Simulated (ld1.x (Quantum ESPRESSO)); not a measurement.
How hard is this Po (Z = 84) TM semilocal potential?

* Element: Po (Z = 84)
* Generator: ld1.x (Quantum ESPRESSO) 7.5
* Type: norm-conserving Troullier–Martins (semilocal form)
* Functional: PBEsol
* Relativity: non-relativistic
* Frozen core: [Xe] 4f14
* Valence charge: 16
* Reference configuration: 5d10 6s2 6p3 (charge +1)
* Partial waves: 6s (bound): rc 1.75 bohr; 6p (bound): rc 2.45 bohr; 5d (bound): rc 1.10 bohr
* Local potential: the d channel
* Core correction: none

The pseudo-atom Hamiltonian at the reference potential is diagonalised in spherical Bessel functions j_l(qr) that vanish at 20 bohr, with q² up to the cutoff. All-electron valence levels (Ry): 6s -1.5412, 6p -0.9571, 5d -3.3811.

Question: How do the lowest levels (Ry) of each channel move with the cutoff, and are there ghosts?

Answer:

```json
{"cutoff (Ry)": "8", "s #1": "-1.4987", "p #1": "-0.9406", "d #1": "-1.0881", "Σ f·Δε (mRy)": "23064.9"}
{"cutoff (Ry)": "15", "s #1": "-1.5090", "p #1": "-0.9561", "d #1": "-1.9913", "Σ f·Δε (mRy)": "13965.7"}
{"cutoff (Ry)": "30", "s #1": "-1.5364", "p #1": "-0.9570", "d #1": "-3.1452", "Σ f·Δε (mRy)": "2369.2"}
{"cutoff (Ry)": "45", "s #1": "-1.5396", "p #1": "-0.9571", "d #1": "-3.3642", "Σ f·Δε (mRy)": "172.7"}
{"cutoff (Ry)": "60", "s #1": "-1.5406", "p #1": "-0.9571", "d #1": "-3.3760", "Σ f·Δε (mRy)": "52.7"}
{"cutoff (Ry)": "90", "s #1": "-1.5411", "p #1": "-0.9571", "d #1": "-3.3795", "Σ f·Δε (mRy)": "15.9"}
{"cutoff (Ry)": "140", "s #1": "-1.5412", "p #1": "-0.9571", "d #1": "-3.3810", "Σ f·Δε (mRy)": "1.0"}
{"cutoff (Ry)": "200", "s #1": "-1.5412", "p #1": "-0.9571", "d #1": "-3.3811", "Σ f·Δε (mRy)": "0.0"}
{"cutoff (Ry)": "400", "s #1": "-1.5412", "p #1": "-0.9571", "d #1": "-3.3811", "Σ f·Δε (mRy)": "0.0"}
```

Result: no extra level below or beside the all-electron valence levels (s, p, d tested); the semilocal form is local in each channel, so this says nothing of the separable form that plane-wave codes build from it; 10 mRy is reached at 100 Ry and 1 mRy at 160 Ry.

Cost: the run behind this took 2.5 s on one thread (processor not recorded).
